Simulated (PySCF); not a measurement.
**Where the electron goes**

Compound: C₃H₆F₂O₂Si.
Structure used (GFN2-xTB), in Å, numbered top down from 1:
```xyz
14
C3H6F2O2Si angstrom
O      0.3323   -0.6591   -0.9103
C      0.1959   -0.2323    0.2039
C     -1.1386   -0.1719    0.9274
C     -2.2844   -0.0390   -0.0637
F     -2.4054    1.2425   -0.4819
F     -3.4650   -0.3532    0.5229
O      1.1910    0.2137    0.9363
Si     2.7697    0.2619    0.3761
H     -1.2701   -1.1006    1.4881
H     -1.1440    0.6635    1.6293
H     -2.1569   -0.6774   -0.9505
H      3.1877   -1.0997    0.0679
H      3.3702    0.8150    1.5801
H      2.8168    1.1361   -0.7877
```

Computed, not measured: TDDFT CAM-B3LYP/def2-SVPD, vertical, gas phase, core orbitals frozen in the response (PySCF).

Frontier orbitals with the atoms that hold most of them (Löwdin shares over 4%, at most four atoms; ? is withheld):

```
orbital  ε (eV)                             atoms
 LUMO+2    1.07   Si8 57%, H12 9%, H13 9%, H14 8%
 LUMO+1    0.70   C2 26%, O1 20%, Si8 16%, O7 12%
   LUMO    0.59    Si8 27%, C2 16%, O7 11%, O1 9%
   HOMO  -10.23                                 ?
 HOMO-1  -11.06                                 ?
 HOMO-2  -11.39    F6 17%, C4 16%, F5 15%, O7 13%
 HOMO-3  -11.57  Si8 24%, H13 18%, O7 12%, H12 8%
```

(1) Give the leading atoms of the HOMO.

(2) Which atoms hold the HOMO-1, and with what shares?

(3) How does S1 compare with the orbital gap of 10.82 eV?

Answers

(1) O1 (bonded to C) 66%; O7 (bonded to C and Si) 9%; C2 (bonded to C and 2 O) 9%; C3 (bonded to 2 C and 2 H) 9%. By element: oxygen 75%, carbon 18% or more.

(2) O7 (bonded to C and Si) 33%; O1 (bonded to C) 22%; Si8 (bonded to O and 3 H) 17%; H12 (bonded to Si) 11%. By element: oxygen 55%, silicon 17%, hydrogen 11% or more.

(3) S1 is at 5.95 eV (f = 0.0005), 4.87 eV below the gap, made of HOMO→LUMO+1 (67%), HOMO→LUMO (24%). Its leading pair isn't HOMO and LUMO; the energies of that pair differ by 10.93 eV. Without the coupling terms of the response equations the lowest excitation would equal the gap.

Next come S2 at 7.86 eV (f 0.020), HOMO→LUMO (60%), HOMO→LUMO+1 (18%); S3 at 8.13 eV (f 0.0064), HOMO-1→LUMO (63%), HOMO-1→LUMO+1 (16%); S4 at 8.26 eV (f 0.0051), HOMO-2→LUMO+1 (25%), HOMO-5→LUMO+1 (16%), HOMO-3→LUMO+1 (14%); S5 at 8.35 eV (f 0.091), HOMO-1→LUMO+1 (42%), HOMO-1→LUMO (15%), HOMO-3→LUMO (11%).

Löwdin shares depend on the basis, the more so with diffuse functions.

On an Intel Xeon Platinum 8259CL at 2.50 GHz with one thread, shared host with 96 logical CPUs at a one-minute load of 18, this took 62 s (grids of density and orbitals included) and 1.0 GiB of memory at its peak.

One conformer stands for the species.
